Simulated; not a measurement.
A set of 12 reactions (isomerisation), with CCSD(T)/CBS values in kJ/mol:

| reaction | ΔE |
| --- | --- |
| `OC1COC1` → `O[C@@H]1C[C@@H]1O` | -11.0 |
| `C=CC(C)=N` → `C#CCCN` | 90.6 |
| `CCC#CF` → `C=C=C(C)F` | -66.4 |
| `B[AsH]C[SiH3]` → `B[SiH2][AsH]C` | 17.5 |
| `C1C[SiH2]N1` → `C/C=N\[SiH3]` | 18.4 |
| `CB(S)S` → `CSBS` | 52.6 |
| `CC/C=C/CC` → `C=CC(C)CC` | 2.0 |
| `CB(N)F` → `NCBF` | 218.6 |
| `C=C(O)[SiH2]C=O` → `C=C1C[SiH](O)O1` | -304.6 |
| `COC(N)[SiH3]` → `C[SiH2]NCO` | -163.0 |
| `BC(C)(C)Cl` → `CC(C)BCl` | -128.1 |
| `CCOC=O` → `COCC=O` | 110.6 |

Program: an electronic-structure code. Geometries: PBE0-D4/def2-TZVP. ΔE: electronic, gas phase. CBS: MP2 limit from def2 TZ/QZ plus the TZ coupled-cluster correction, frozen cores. This one scheme is used for every species. Double bonds are as drawn, so ΔE can hold a change between cis and trans. DFT in def2-TZVPP. For As outer-core shells are correlated without core-valence functions, which leaves a few kJ/mol of doubt a bond. Scalar relativity is left out up to krypton. Each species was taken in one conformer, which may not be the lowest. Close contacts that the SMILES don't draw, and that count in the energies: Cl···B 2.09 Å in `BC(C)(C)Cl`.

(1) Give the mean, mean absolute and largest difference (level minus CCSD(T)/CBS, kJ/mol) for: PBE-D4, PBE0-D4, B2PLYP, r2SCAN, PBE0, HF/def2-TZVPP, MP2/def2-TZVPP, SCS-MP2/def2-TZVPP, CCSD/def2-TZVPP, CCSD(T)/def2-TZVPP, HF/def2-QZVPP, MP2/def2-QZVPP, SCS-MP2/def2-QZVPP, HF/CBS(def2). (Estimate.)

The largest T1 diagnostic in the set is 0.015, for `C=C(O)[SiH2]C=O` (customary mark 0.02).

CCSD(T)/CBS is a level of theory with its own doubt, and the functionals carry their triple-zeta basis error, so these figures describe this set and don't rank the functionals.

## Answers

(1) The calculation gave: 
| level | mean | mean absolute | largest |
| --- | --- | --- | --- |
| PBE-D4 | 3.2 | 9.5 | 25.6 |
| PBE0-D4 | 1.6 | 5.1 | -9.9 |
| B2PLYP | 0.4 | 4.0 | -12.1 |
| r2SCAN | 0.8 | 6.5 | -16.1 |
| PBE0 | 1.3 | 5.2 | -10.8 |
| HF/def2-TZVPP | -2.1 | 8.4 | -25.3 |
| MP2/def2-TZVPP | 0.3 | 6.1 | -14.9 |
| SCS-MP2/def2-TZVPP | 0.5 | 2.8 | 11.9 |
| CCSD/def2-TZVPP | 0.0 | 2.2 | -7.0 |
| CCSD(T)/def2-TZVPP | 1.0 | 1.9 | 5.7 |
| HF/def2-QZVPP | -2.3 | 8.5 | -25.0 |
| MP2/def2-QZVPP | -0.4 | 7.0 | -18.8 |
| SCS-MP2/def2-QZVPP | -0.1 | 3.2 | 12.0 |
| HF/CBS(def2) | -2.4 | 8.5 | -25.0 |

Wall-clock times of runs on species here (9 to 18 atoms): PBE-D4/def2-TZVPP single point (24 runs), 1.2 to 13 s each on 2 to 4 threads, plus one NVIDIA H100 GPU for 2 of the runs; CCSD(T)/def2-QZVPP single point, 13 s on one NVIDIA H100 GPU, with 2 threads; PBE0-D4/def2-TZVP relaxation (24 runs), 14 s to 3.4 min each on 2 to 4 threads, plus one NVIDIA H100 GPU for 2 of the runs; PBE0-D4/def2-TZVP vibrational analysis (10 runs), 92 s to 3.9 min each on 2 to 4 threads. They ran on various AMD EPYC, Arm Neoverse and Intel Xeon processors (where recorded). Some hosts and some GPUs were shared, so the times are rough. The program was a development build.
